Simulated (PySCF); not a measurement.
# Worked example for 3-methylpyridine: deprotonation at atom C1

Structure: `Cc1cccnc1` (C6H7N). Numbering: `[CH3:1][c:2]1[cH:3][cH:4][cH:5][n:6][cH:7]1` These are map numbers, not IUPAC locants.

Computed at ωB97X-D3(BJ)/ma-def2-TZVP // PBE0-D3(BJ)/ma-def2-SVP with PySCF (density fitting, grid level 2). The prefix ma- adds one diffuse s and one diffuse p function on all atoms but H. Zero-point and thermal terms (298.15 K, 1 bar) come from unscaled GFN2-xTB harmonic frequencies, with soft modes damped to free rotors in the entropy. These were taken at the GFN2-xTB minima.

Step: `Cc1cccnc1` → `[CH2-]c1cccnc1` + H⁺.

| species | charge | multiplicity | E / Eh |
| --- | --- | --- | --- |
| `Cc1cccnc1` | 0 | 1 | -287.835024 |
| `[CH2-]c1cccnc1` | -1 | 1 | -287.212783 |

Thermal terms, products less reactant: Δ(H − E) = -33.79 kJ/mol, Δ(G − E) = -63.12 kJ/mol (the bare proton has no electronic energy, H = 5/2 RT). 1 Eh = 2625.50 kJ/mol.

What are ΔE, ΔH and ΔG of this step?

ΔE = 0.622241 Eh = 1633.69 kJ/mol; ΔH = 1599.9 kJ/mol; ΔG = 1570.6 kJ/mol, all in the gas phase at 298.15 K and 1 bar. The digits show the arithmetic; the method itself can be off by 10 kJ/mol or more.

Time and hardware: 3 timed runs behind this (inputs of 13 to 14 atoms) took 24 s to 13 min of wall time each, on one thread of Intel Xeon Platinum 8175M. The hosts were shared with other jobs.
